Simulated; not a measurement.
Results of a calculation; reference values are marked as such.
Lr IV, 100 electrons, occupied as [Rn] 5f14.

Level of theory: Dirac Kohn-Sham, Slater X-alpha with alpha = 0.751, spin-unpolarised, spherical densities, finite nucleus; Fermi nuclear charge, rms radius 5.95 fm (estimated from 0.836 A^(1/3) + 0.57 fm) (a radial shooting solver on a logarithmic mesh with Libxc functionals).

Energy parts (hartree):
total: -37767.1574
kinetic: 49696.3239
electron-nucleus: -100595.0164
Hartree: 13768.4309
exchange: -636.8958

Orbitals (lengths in bohr, moments of r in powers of bohr):
| orbital | occ. | eigenvalue (hartree) | <r^2> | <1/r> |
|---|---|---|---|---|
| 1s1/2 | 2 | -5634.915 | 0.0001872 | 152.5 |
| 2s1/2 | 2 | -1102.479 | 0.002699 | 39.72 |
| 2p1/2 | 2 | -1070.075 | 0.001798 | 39.90 |
| 2p3/2 | 4 | -818.7051 | 0.002949 | 26.03 |
| 3s1/2 | 2 | -288.8303 | 0.01758 | 14.22 |
| 3p1/2 | 2 | -273.3894 | 0.01554 | 14.18 |
| 3p3/2 | 4 | -213.7527 | 0.02153 | 10.48 |
| 3d3/2 | 4 | -189.3174 | 0.01591 | 10.39 |
| 3d5/2 | 6 | -178.1213 | 0.01746 | 9.745 |
| 4s1/2 | 2 | -78.94675 | 0.07973 | 6.099 |
| 4p1/2 | 2 | -71.62442 | 0.07816 | 6.004 |
| 4p3/2 | 4 | -55.19411 | 0.1033 | 4.737 |
| 4d3/2 | 4 | -43.61793 | 0.09971 | 4.570 |
| 4d5/2 | 6 | -40.75026 | 0.1072 | 4.341 |
| 4f5/2 | 6 | -25.47235 | 0.09523 | 4.113 |
| 4f7/2 | 8 | -24.65973 | 0.09863 | 4.027 |
| 5s1/2 | 2 | -19.21681 | 0.3202 | 2.791 |
| 5p1/2 | 2 | -16.11039 | 0.3382 | 2.682 |
| 5p3/2 | 4 | -11.71796 | 0.4482 | 2.189 |
| 5d3/2 | 4 | -7.16561 | 0.5328 | 1.972 |
| 5d5/2 | 6 | -6.52187 | 0.5773 | 1.877 |
| 6s1/2 | 2 | -3.55453 | 1.530 | 1.161 |
| 6p1/2 | 2 | -2.59813 | 1.867 | 1.040 |
| 6p3/2 | 4 | -1.89736 | 2.702 | 0.8314 |
| 5f5/2 | 6 | -1.45716 | 1.112 | 1.383 |
| 5f7/2 | 8 | -1.35684 | 1.190 | 1.340 |

The highest occupied level is 5f7/2 at -36.922 eV. The electron density at the nucleus is 1.569e+07 e/bohr^3. Summed over all electrons, <r^2> = 45.97 bohr^2, which gives a Langevin (diamagnetic) susceptibility term of -36.4 x 10^-6 cm^3/mol. For comparison, the ionisation energy in NIST's Atomic Spectra Database is 43.6 eV (semi-empirical). In exact Kohn-Sham theory the highest level is minus the ionisation energy, but local and semilocal functionals leave it too shallow, through self-interaction and a potential that decays too fast; potentials with the right tail come closer. The density falls to 0.001 e/bohr^3 at r = 3.21 bohr.

The calculation behind this took 0.18 s of wall time on one thread (processor not recorded).
